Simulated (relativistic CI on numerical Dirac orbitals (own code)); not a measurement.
Forbidden transitions in Bk¹⁹⁺

Computed by Dirac-Coulomb-Breit CI, KLI orbitals optimised for each configuration, model QED (radiative potential, 1s self-energy scaled to tabulated hydrogen-like ionisation energies), unscaled Slater integrals (own radial code, finite nucleus).

Configuration list (outside the closed core [Kr] 4d10 4f14): 5s2.5p6.5d10, 5s2.5p6.5d9.5f, 5s2.5p6.5d9.6s, 5s2.5p6.5d9.5g, 5s2.5p6.5d9.6p, 5s2.5p5.5d10.5f, 5s2.5p6.5d9.6d, 5s2.5p5.5d10.5g, 5s.5p6.5d10.5f, 5s2.5p5.5d10.6s, 5s2.5p6.5d9.7s, 5s2.5p6.5d9.6f, 5s2.5p6.5d9.7p, 5s2.5p5.5d10.6p, 5s.5p6.5d10.5g, 5s2.5p6.5d9.7d, 5s2.5p6.5d9.6g, 5s2.5p6.5d9.8s, 5s2.5p6.5d9.8p. Double excitations out of closed p, d and f shells are left out; levels of such configurations are missing from the list, as are those of other unlisted configurations, and high levels can miss mixing partners.

| λ vac (nm) | Lower | Upper | Type | A (s⁻¹) | log gf |
| --- | --- | --- | --- | --- | --- |
| 9.3076 | 5s2.5p6.5d10 1S_0 [1] | 5s2.5p6.5d9.5f 1D°_2 [13] | M2 | 1.90e+04 | -6.91 |
| 9.7826 | 5s2.5p6.5d10 1S_0 [1] | 5s2.5p6.5d9.6s 3D_2 [5] | E2 | 6.63e+06 | -4.32 |
| 10.917 | 5s2.5p6.5d10 1S_0 [1] | 5s2.5p6.5d9.6s 1D_2 [3] | E2 | 5.33e+06 | -4.32 |
| 67.550 | 5s2.5p6.5d9.6s 3D_3 [2] | 5s2.5p6.5d9.5f 3H°_5 [9] | E3 | 1.99e-04 | -12.82 |
| 71.494 | 5s2.5p6.5d9.6s 1D_2 [3] | 5s2.5p6.5d9.5f 3H°_5 [9] | E3 | 4.01e-04 | -12.47 |
| 82.392 | 5s2.5p6.5d9.5f 3H°_6 [10] | 5s2.5p6.5d9.5f 1H°_5 [23] | M1 | 1.81e+04 | -4.69 |
| 96.247 | 5s2.5p6.5d9.5f 3H°_5 [9] | 5s2.5p6.5d9.5f 3H°_4 [19] | M1 | 1.46e+04 | -4.74 |
| 99.941 | 5s2.5p6.5d9.6s 1D_2 [3] | 5s2.5p6.5d9.6s 3D_1 [4] | M1 | 1.88e+04 | -5.07 |
| 102.16 | 5s2.5p6.5d9.5f 3F°_4 [14] | 5s2.5p6.5d9.5f 1H°_5 [23] | M1 | 5.83e+02 | -6.00 |
| 112.03 | 5s2.5p6.5d9.5f 3G°_5 [15] | 5s2.5p6.5d9.5f 1H°_5 [23] | M1 | 2.99e+03 | -5.21 |
| 116.87 | 5s2.5p6.5d9.5f 3G°_4 [12] | 5s2.5p6.5d9.5f 3H°_4 [19] | M1 | 2.31e+03 | -5.37 |
| 236.26 | 5s2.5p6.5d9.5f 3H°_5 [9] | 5s2.5p6.5d9.5f 3G°_5 [15] | M1 | 7.61e+01 | -6.15 |
| 311.44 | 5s2.5p6.5d9.5f 3H°_6 [10] | 5s2.5p6.5d9.5f 3G°_5 [15] | M1 | 1.72e+01 | -6.56 |
| 416.82 | 5s2.5p6.5d9.5f 3G°_4 [12] | 5s2.5p6.5d9.5f 3G°_5 [15] | M1 | 1.33e+02 | -5.42 |
| 978.76 | 5s2.5p6.5d9.5f 3H°_5 [9] | 5s2.5p6.5d9.5f 3H°_6 [10] | M1 | 1.42e+01 | -5.58 |

Terms are leading LS components. Brackets give the number of a level in order of energy, since labels repeat. The list gives strong lines, with weight on those to low levels, among the lowest 207 of 211 levels, so that lines to higher ones, which can be the strongest, are missing. Levels whose partners in the same complex of configurations lie outside the list can be far off, and so can their lines. Rates are taken at the computed energies, electric ones in the length gauge.

At this charge energies of transitions that change n are usually good to better than 1 %, and those within a shell (Δn = 0) to a few per cent.

From the table, what is the radiative lifetime of 5s2.5p6.5d9.5f 1H°_5?

The listed rates from this level add up to about 2.17e+04 s⁻¹, 99 % of its decay; with all channels τ = 4.54e-05 s.

LS names give the leading component of a level, which can be under half, so a name can repeat, a term be missing and a line seem to break the LS rules.

The calculation behind this took 1.5 s (wall time) on one thread of Intel Xeon 6975P-C (Granite Rapids). The host was shared with other jobs.
